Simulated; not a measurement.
The numbers below are computed, except where a source is named.
The mean radii <r> (bohr) of the occupied orbitals of an atom or ion are listed with their occupations. Level of theory: Dirac Kohn-Sham, BLYP, spin-unpolarised, spherical densities, finite nucleus; Fermi nuclear charge, rms radius of each element as measured or else 0.836 A^(1/3) + 0.57 fm (a radial shooting solver on a logarithmic mesh with Libxc functionals).

orbital  occ.      <r>
1s1/2       2  0.01505
2s1/2       2  0.06253
2p1/2       2  0.05103
2p3/2       4  0.06045
3s1/2       2   0.1626
3p1/2       2   0.1532
3p3/2       4   0.1703
3d3/2       4   0.1475
3d5/2       6   0.1526
4s1/2       2   0.3557
4p1/2       2   0.3553
4p3/2       4   0.3901
4d3/2       4   0.3903
4d5/2       6   0.4011
4f5/2       6   0.3991
4f7/2       7   0.4046
5s1/2       2   0.7604
5p1/2       2   0.7991
5p3/2       4   0.8801
5d3/2       4    1.024
5d5/2       6    1.056
6s1/2       2    1.782
6p1/2       2    2.066
6p3/2       4    2.345

Name the element and its charge. Open shells, if any, fill j = l - 1/2 first.

Answer. Z = 86, radon, charge +1: Rn+ in [Xe] 4f13 5d10 6s2 6p6. The 1s radius gives Z: for a bare nucleus <r> = (2 gamma + 1)/(2Z) with gamma = sqrt(1 - (Z/c)^2), 0.01487 bohr for Z = 86, and screening makes it slightly larger (0.01505 here). The occupations add up to 85, and the charge is Z minus that.

Cost: the run behind this needed 0.19 s on one thread (processor not recorded).
